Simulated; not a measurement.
Results of a calculation; reference values are marked as such.
Isoelectronic series with 11 electrons, each ion in its NIST ground configuration. Level of theory: scalar-relativistic Kohn-Sham, r2SCAN, spin-polarised, spherical densities, finite nucleus; open shells are filled with parallel spins first (spin-orbit coupling, left out, can overturn this in heavy ions); meta-GGA in the generalised Kohn-Sham scheme; Fermi nuclear charge, rms radius of each element as measured or else 0.836 A^(1/3) + 0.57 fm (a radial shooting solver on a logarithmic mesh with Libxc functionals). Total energies (hartree) and mean radii <r> (bohr) (* marks an orbital that is empty in some or all of the ions):

ion    configuration  E (hartree)  3s down*   3s up  2p down
Bi72+       [Ne] 3s1  -14641.5284    0.1576  0.1575  0.05945
At74+       [Ne] 3s1  -15455.3868    0.1526  0.1526  0.05777
Fr76+       [Ne] 3s1  -16298.5065    0.1479  0.1479  0.05617
Ac78+       [Ne] 3s1  -17172.7568    0.1434  0.1433  0.05464
Pa80+       [Ne] 3s1  -18078.6945    0.1390  0.1390  0.05318
Am84+       [Ne] 3s1  -19990.3955    0.1308  0.1308  0.05043
Bk86+       [Ne] 3s1  -21000.5072    0.1269  0.1269  0.04914
Es88+       [Ne] 3s1  -22047.4974    0.1231  0.1231  0.04790
Md90+       [Ne] 3s1  -23133.8076    0.1195  0.1195  0.04671
Lr92+       [Ne] 3s1  -24261.2940    0.1159  0.1159  0.04556
Db94+       [Ne] 3s1  -25432.8110    0.1125  0.1125  0.04446
Bh96+       [Ne] 3s1  -26650.3781    0.1092  0.1092  0.04339
Mt98+       [Ne] 3s1  -27915.9816    0.1059  0.1059  0.04236

Estimate the row of Np82+ ([Ne] 3s1).

Answer. E (hartree) -19017.6589; 3s down* 0.1348; 3s up 0.1348; 2p down 0.05178.

Time and hardware: 14 timed runs behind this took 0.1 s of wall time each, on one thread (processor not recorded).
